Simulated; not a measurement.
Results of a calculation; reference values are marked as such.
Species: Ds VI. Configuration: [Rn] 5f14 6d5. Code: a radial shooting solver on a logarithmic mesh with Libxc functionals. Model: Dirac Kohn-Sham, PBE, spin-unpolarised, spherical densities, point nucleus; open shells are shared between the two j in proportion to 2j + 1.

Normalised radial functions P(r) = r R(r) (large component), r in bohr:

```
   r/bohr * 6p1/2 (the largest magnitude, 1.16, reaches the edge; | marks zero)
0.0007164                             |*
0.0009631                             |*
 0.001295                             |*
 0.001741                             |*
 0.002341                             | *
 0.003147                             | *
 0.004231                             |  *
 0.005688                             |   *
 0.007648                             |   *
  0.01028                             |    *
  0.01382                             |     *
  0.01859                             |     *
  0.02519                             |   *
  0.03387                             |*
  0.04553                          *  |
  0.06122                      *      |
   0.0823                      *      |
   0.1107                            *|
   0.1488                             |        *
      0.2                             |         *
   0.2689                           * |
   0.3616              *              |
   0.4861                   *         |
   0.6535                             |           *
   0.8857                             |                          *
    1.191                             |                       *
    1.601                             |           *
    2.153                             |  *
    2.894                             |*
    3.891                             *
    5.231                             *
```

6p1/2: eigenvalue -142.86 eV, 4 radial nodes at r = 0.0370, 0.113, 0.260, 0.561 bohr, <r> = 1.04 bohr, 90 % of the charge inside 1.48 bohr.

The calculation behind this took 0.24 s of wall time on one thread (processor not recorded).
